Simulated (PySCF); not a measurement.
# Substituent chemical shifts

Parent skeleton `[CH:1]#[C:2][Si:3]1([F:4])[CH:5]=[CH:6][SiH2:7]1`; one hydrogen on atom 6 is replaced by X. Hydrogens on one atom are averaged.

[PySCF 2.14.0 with density-fitted response routines: shieldings: GIAO PBE0/pcSseg-1; geometry: GFN2-xTB; one computed conformer; non-relativistic Hamiltonian; no solvent]

Chemical shifts δ = σref − σ; 13C, 29Si, 1H vs TMS; 19F vs CFCl3, all at this level.

Known members:
```tsv
X	C1	C2	Si3	F4	C5	C6	Si7	H(C1)	H(C5)
CN	107.5	85.7	-5.9	-175.8	191.2	150.2	-21.1	2.37	8.14
nPr	104.6	88.0	-10.6	-176.3	169.6	190.2	-41.8	2.21	7.25
```

Four more derivatives gave (δ, ppm):
```tsv
compound	C1	C2	Si3	F4	C5	C6	Si7	H(C1)	H(C5)
1	104.9	87.5	-17.7	-182.6	142.6	189.2	-40.6	2.25	6.02
2	105.0	87.7	-9.8	-175.8	165.5	187.0	-34.2	2.24	7.18
3	106.0	87.2	-5.5	-175.5	183.8	162.5	-25.2	2.29	7.81
4	105.4	87.1	-11.1	-177.9	171.4	182.1	-37.6	2.25	7.37
```

Task: Their substituents are CH2Cl, CH2F, OSiH3, ethynyl. Which is which?

Result: 1: X = OSiH3 (C#C[Si@@]1(F)C=C(O[SiH3])[SiH2]1); 2: X = CH2F (C#C[Si@]1(F)C=C(CF)[SiH2]1); 3: X = ethynyl (C#CC1=C[Si@@](F)(C#C)[SiH2]1); 4: X = CH2Cl (C#C[Si@]1(F)C=C(CCl)[SiH2]1).

Unscaled 19F shifts against computed CFCl3 carry errors that often reach 10 to 50 ppm.

Cost: 6 timed runs behind this (PBE0/pcSseg-1 NMR shielding; inputs of 13 to 21 atoms) took 53 s to 1.7 min of wall time each (median 72 s), on one thread of Arm Neoverse N1. The hosts were shared with other jobs.
